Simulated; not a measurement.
```yaml
crystal:
  periodic: [false, false, false]
  atoms:
    - {symbol: Hf, position_ang: [-0.786373, -0.510668, -0.007916]}
    - {symbol: O, position_ang: [-1.377459, -0.819535, 1.818732]}
    - {symbol: C, position_ang: [-1.579160, -1.228224, 3.135522]}
    - {symbol: C, position_ang: [-0.484916, -0.713631, 4.070801]}
    - {symbol: H, position_ang: [-2.575476, -0.866764, 3.490274]}
    - {symbol: H, position_ang: [-1.616882, -2.344200, 3.181248]}
    - {symbol: H, position_ang: [-0.672070, -1.038464, 5.115381]}
    - {symbol: H, position_ang: [0.509700, -1.096003, 3.760593]}
    - {symbol: H, position_ang: [-0.444700, 0.395682, 4.053848]}
    - {symbol: O, position_ang: [1.138822, 0.049790, 0.326959]}
    - {symbol: C, position_ang: [2.179924, -0.518199, 1.073612]}
    - {symbol: C, position_ang: [3.489200, -0.541880, 0.285903]}
    - {symbol: H, position_ang: [2.336016, 0.060666, 2.019466]}
    - {symbol: H, position_ang: [1.934257, -1.562678, 1.395219]}
    - {symbol: H, position_ang: [4.318762, -0.960653, 0.892957]}
    - {symbol: H, position_ang: [3.386200, -1.162531, -0.628822]}
    - {symbol: H, position_ang: [3.774351, 0.483045, -0.030536]}
    - {symbol: O, position_ang: [-2.491106, 0.166034, -0.898677]}
    - {symbol: Xx, position_ang: [-3.075831, 1.403714, -0.674315]}
    - {symbol: C, position_ang: [-1.995147, 2.484778, -0.730121]}
    - {symbol: O, position_ang: [-0.858255, 1.931179, -0.048487]}
    - {symbol: C, position_ang: [0.189554, 2.860529, 0.208081]}
    - {symbol: H, position_ang: [-3.575996, 1.448838, 0.327679]}
    - {symbol: H, position_ang: [-3.861135, 1.646644, -1.432110]}
    - {symbol: H, position_ang: [-2.314423, 3.429786, -0.234786]}
    - {symbol: H, position_ang: [-1.700568, 2.719958, -1.781465]}
    - {symbol: H, position_ang: [0.492505, 3.379314, -0.729969]}
    - {symbol: H, position_ang: [-0.136196, 3.620927, 0.951529]}
    - {symbol: H, position_ang: [1.036825, 2.262986, 0.590228]}
    - {symbol: O, position_ang: [-0.612565, -2.412241, -0.628729]}
    - {symbol: C, position_ang: [-0.352750, -2.810841, -1.940185]}
    - {symbol: C, position_ang: [0.596148, -1.813785, -2.599734]}
    - {symbol: O, position_ang: [0.057309, -0.513351, -2.317238]}
    - {symbol: C, position_ang: [0.846374, 0.558530, -2.813850]}
    - {symbol: H, position_ang: [-1.295929, -2.866542, -2.538495]}
    - {symbol: H, position_ang: [0.114880, -3.824436, -1.978682]}
    - {symbol: H, position_ang: [0.667453, -1.962210, -3.702159]}
    - {symbol: H, position_ang: [1.619606, -1.887546, -2.161552]}
    - {symbol: H, position_ang: [1.836486, 0.591321, -2.308746]}
    - {symbol: H, position_ang: [0.982479, 0.465101, -3.913735]}
    - {symbol: H, position_ang: [0.300106, 1.495560, -2.597723]}
basis:
  gaussian: {orbitals: def2-mTZVPP, fitting: {mean_field: def2-universal-jkfit}}
hamiltonian: {xc: {name: wPBEh}}
scf: {omitted_lower_state_checks: [starts]}
output: {forces: true}
```

```sh
$ dft run in.yaml --threads 2 --pin off --events-out ev --progress --plain --max-ram 20480MiB --backend cuda --devices 0, --max-vram 18GiB
```

Output, abridged:

```
Error: YAML parse error: error: line 22 column 16: `Xx` is not an element symbol (H … Og, case-exact)
20 |     - {symbol: H, position_ang: [3.774351, 0.483045, -0.030536]}
21 |     - {symbol: O, position_ang: [-2.491106, 0.166034, -0.898677]}
22 |     - {symbol: Xx, position_ang: [-3.075831, 1.403714, -0.674315]}
23 |     - {symbol: C, position_ang: [-1.995147, 2.484778, -0.730121]}
24 |     - {symbol: O, position_ang: [-0.858255, 1.931179, -0.048487]}
```

(1) What is wrong with this run?

## Answers

(1) An element symbol is wrong. The program refused the input.

Timing: the calculation behind this (41 atoms in its input) lasted 0.06 s of wall time on one NVIDIA H100 GPU, with 2 threads of AMD EPYC 7R13. The host and GPU were shared with other jobs. The program was a development build.
